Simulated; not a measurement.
Values are calculated unless marked as measured or tabulated.
Po50+, configuration [Ar] 3d10 4s2 4p4.

Code: a radial shooting solver on a logarithmic mesh with Libxc functionals. Model: scalar-relativistic Kohn-Sham, LDA (Slater exchange, VWN5 correlation), spin-polarised, spherical densities, finite nucleus; open shells are filled with parallel spins first (spin-orbit coupling, left out, can overturn this in heavy ions); Fermi nuclear charge, rms radius 5.5628 fm.

Energy parts (hartree):
total: -20336.7452
kinetic: 23365.7127
electron-nucleus: -47252.1815
Hartree: 3834.7426
exchange-correlation: -285.0190

Orbitals (lengths in bohr, moments of r in powers of bohr):
\begin{tabular}{lrrrrr}
orbital & occ. & eigenvalue (hartree) & <r^4> & <r> & <r^2> \\ \hline
1s up & 1 & -3520.941 & 3.143e-07 & 0.01555 & 0.0003360 \\
1s down & 1 & -3520.842 & 3.142e-07 & 0.01555 & 0.0003360 \\
2s up & 1 & -715.2801 & 0.00004458 & 0.06535 & 0.005067 \\
2s down & 1 & -715.2190 & 0.00004458 & 0.06535 & 0.005067 \\
2p up & 3 & -625.0596 & 0.00003745 & 0.05960 & 0.004345 \\
2p down & 3 & -624.9777 & 0.00003745 & 0.05960 & 0.004345 \\
3s up & 1 & -243.1690 & 0.001494 & 0.1664 & 0.03165 \\
3s down & 1 & -243.0791 & 0.001492 & 0.1664 & 0.03163 \\
3p up & 3 & -217.2935 & 0.001644 & 0.1679 & 0.03263 \\
3p down & 3 & -217.1943 & 0.001641 & 0.1678 & 0.03260 \\
3d up & 5 & -192.5520 & 0.001214 & 0.1514 & 0.02666 \\
3d down & 5 & -192.4617 & 0.001211 & 0.1513 & 0.02664 \\
4s up & 1 & -116.3682 & 0.02116 & 0.3317 & 0.1237 \\
4s down & 1 & -116.0260 & 0.02117 & 0.3316 & 0.1237 \\
4p up & 3 & -106.6619 & 0.02476 & 0.3428 & 0.1330 \\
4p down & 1 & -106.3203 & 0.02480 & 0.3428 & 0.1330 \\
4d up & 0 & -96.86285 & 0.02482 & 0.3384 & 0.1309 \\
4d down & 0 & -96.53632 & 0.02486 & 0.3384 & 0.1309 \\
5s up & 0 & -67.94530 & 0.1618 & 0.5577 & 0.3480 \\
5s down & 0 & -67.78300 & 0.1629 & 0.5587 & 0.3492 \\
\end{tabular}

The highest occupied level is 4p down at -2893.1 eV. For comparison, the ionisation energy in NIST's Atomic Spectra Database is 2873 eV (theoretical). In exact Kohn-Sham theory the highest level is minus the ionisation energy; the functional's error, spin-orbit coupling or QED terms that a run lacks, the filling of open shells and the uncertainty of a tabulated value can all part the two. The density falls to 0.001 e/bohr^3 at r = 0.87 bohr. The spin density at the nucleus is -58.08 e/bohr^3 (1s -46.95, 2s 9.96, 3s -6.16, 4s -14.93). Summed over all electrons, <r^2> = 1.342 bohr^2, which gives a Langevin (diamagnetic) susceptibility term of -1.06 x 10^-6 cm^3/mol. The electron density at the nucleus is 3.479e+06 e/bohr^3 (large components only). Spin moment in Bohr magnetons: 2.

Timing: the calculation behind this took 0.15 s on one thread (processor not recorded).
